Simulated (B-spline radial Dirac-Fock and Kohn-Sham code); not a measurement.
**Successive ionisation energies of seaborgium: Dirac-Fock against NIST**

Calculated with a radial finite-basis atomic code, using Dirac-Fock (average of configuration) total-energy differences with a finite nucleus, the Breit interaction including its frequency dependence, and self-energy and vacuum-polarisation corrections. Each value is the difference of the configuration-average energies of two neighbouring ions in their tabulated ground configurations. The model has no electron correlation. NIST's values refer to the lowest levels; many for high charge states are themselves semi-empirical or theoretical. Where a p, d or f shell is open in either ion the computed value averages over both j values and all terms, while the table refers to the lowest levels; that difference holds spin-orbit splitting (largest in heavy or highly charged ions), term energies where several electrons share open shells, and correlation, and it can reach 10 % or more.

```
  ion      configuration  computed (eV)   NIST (eV)            kind  NIST − computed (eV)
   Sg  [Rn] 5f14 6d4 7s2           6.30   7.8 ± 0.5  semi-empirical                 +1.50
  Sg⁺  [Rn] 5f14 6d3 7s2          15.84  17.1 ± 0.5  semi-empirical                 +1.26
 Sg²⁺  [Rn] 5f14 6d3 7s1          24.07  25.8 ± 0.5  semi-empirical                 +1.73
 Sg³⁺      [Rn] 5f14 6d3          33.22  35.5 ± 0.5  semi-empirical                 +2.28
 Sg⁴⁺      [Rn] 5f14 6d2          44.79  47.2 ± 0.5  semi-empirical                 +2.41
 Sg⁵⁺      [Rn] 5f14 6d1          57.06  59.3 ± 0.5  semi-empirical                 +2.24
Sg²⁸⁺     [Xe] 4f14 5d10          895.3     885 ± 4     theoretical                -10.30
Sg²⁹⁺      [Xe] 4f14 5d9          932.6     921 ± 4     theoretical                -11.64
Sg³⁰⁺      [Xe] 4f14 5d8          970.4     958 ± 4     theoretical                -12.37
Sg³¹⁺      [Xe] 4f14 5d7         1008.5     998 ± 4     theoretical                -10.49
Sg³²⁺      [Xe] 4f14 5d6         1047.0    1036 ± 4     theoretical                -10.99
Sg³³⁺      [Xe] 4f14 5d5         1085.9    1073 ± 5     theoretical                -12.88
Sg³⁴⁺      [Xe] 4f14 5d4         1125.1    1143 ± 5     theoretical                +17.85
```
